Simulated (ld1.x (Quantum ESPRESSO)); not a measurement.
## Pseudopotential generation for rubidium: ultrasoft, LDA (PZ), scalar-relativistic.

Input for ld1.x (Quantum ESPRESSO) 7.5:

```
&input
   title='Rb', zed=37., rel=1, dft='PZ', iswitch=3,
   config='[Kr] 4d0 5s0.5 5p0.5',
   nld=3, rlderiv=4.55, eminld=-2.0, emaxld=5.0, deld=0.02
 /
 &inputp
   pseudotype=3, tm=.true., lloc=-1, rcloc=2.50,
   nlcc=.false.,
   file_pseudopw='Rb.UPF', file_wfcaegen='ae.wfc', file_wfcncgen='nc.wfc', file_beta='beta', file_chi='chi', file_wfcusgen='us.wfc'
 /
6
5S  1  0   0.50   0.00  2.55  3.10  0.0
5S  1  0   0.00   0.50  2.55  3.10  0.0
5P  2  1   0.50   0.00  3.60  4.05  0.0
5P  2  1   0.00   3.00  3.60  4.05  0.0
4D  3  2   0.00   0.00  3.30  4.20  0.0
4D  3  2   0.00   0.70  3.30  4.20  0.0
 &test
   configts(1)='4d0 5s0.5 5p0.5'
 /
```

Command:

```bash
ld1.x < Rb.in > Rb.out
```

Output (shortened: banner, matrices, multipoles, cross overlaps and the repeated all-electron block are left out):

```
[... start of the log left out ...]
      Wfc-us  5P rcutus= 4.011  Estimated cut-off energy=     4.39 Ry

      Wfc   4D  rcut= 3.284  Using Troullier-Martins method
      Wfc-us  4D rcutus= 4.217  Estimated cut-off energy=     6.19 Ry

      Wfc   4D  rcut= 3.284  Using Troullier-Martins method
      Wfc-us  4D rcutus= 4.217  Estimated cut-off energy=    12.01 Ry

       Warning: n=1, l=0 expected 0 nodes, found 1
       Setting wfc to zero for this iteration
       (This warning will only be printed once per wavefunction)

       Zero norm: self consistency problem; state:  2 (l=  0, j=0.0)

       Warning: n=2, l=1 expected 0 nodes, found 1
       Setting wfc to zero for this iteration
       (This warning will only be printed once per wavefunction)

       Zero norm: self consistency problem; state:  3 (l=  1, j=0.0)

     ------------------- End of pseudopotential generation -------------------

     Computing logarithmic derivative in   4.57383
       Zero norm: self consistency problem; state:  2 (l=  0, j=0.0)
       Zero norm: self consistency problem; state:  3 (l=  1, j=0.0)
       Zero norm: self consistency problem; state:  2 (l=  0, j=0.0)
       Zero norm: self consistency problem; state:  3 (l=  1, j=0.0)
       Zero norm: self consistency problem; state:  2 (l=  0, j=0.0)
       Zero norm: self consistency problem; state:  3 (l=  1, j=0.0)

 %%%%%%%%%%%%%%%%%%%%%%%%%%%%%%%%%%%%%%%%%%%%%%%%%%%%%%%%%%%%%%%%%%%%%%%%%%%%%%
     Error in routine run_pseudo (1):
     Errors in PS-KS equation
 %%%%%%%%%%%%%%%%%%%%%%%%%%%%%%%%%%%%%%%%%%%%%%%%%%%%%%%%%%%%%%%%%%%%%%%%%%%%%%

     stopping ...
```

The run stopped because the pseudo-atom solver did not find the valence states with the expected number of nodes, which is the usual sign of a ghost state.

The run took about 0.57 s on one core of a shared server CPU.
